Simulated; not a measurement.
Species: Ra60+. Configuration: [Ar] 3d8 4s2 (not the ground configuration). Method: scalar-relativistic Kohn-Sham, PBE, spin-polarised, spherical densities, point nucleus; open shells are filled with parallel spins first (spin-orbit coupling, left out, can overturn this in heavy ions); computed with a radial shooting solver on a logarithmic mesh with Libxc functionals.

Radial electron density D(r) = 4 pi r^2 rho(r):

r (bohr)  D(r) (e/bohr)    spin D(r)
0.00116           21.67    -0.000137
0.001463          29.28    -0.000185
0.00186           39.37    -0.000248
0.002346          51.46    -0.000324
0.002982          66.27    -0.000418
0.003761          82.20    -0.000520
0.004781          98.92    -0.000622
0.006078          113.5    -0.000657
0.007665          122.8    -0.000415
0.009744          125.1     0.000921
0.01229           120.1      0.00584
0.01562           111.7       0.0232
0.0197            108.7       0.0758
0.02504           119.2        0.234
0.03158           141.8        0.636
0.04015           162.5         1.62
0.05104           159.4         3.65
0.06437           133.4         6.97
0.08183           112.4         11.4
0.1032            120.1         14.9
0.1312            129.9         14.9
0.1654            102.7         10.8
0.2103            53.21         5.07
0.2652            23.34         1.47
0.3372            10.65        0.204
0.4286            3.275      0.00625
0.5406           0.4502     -0.00128
0.6872          0.01817   -0.0000934
0.8667        0.0002054  -0.00000145

D(r) has 3 maxima, at r = 0.00921, 0.0442, 0.127 bohr, and minima at 0.0188, 0.0859 bohr, inside which lie 1.87, 11.04 electrons.

Time and hardware: the calculation behind this took 0.19 s of wall time on one thread (processor not recorded).
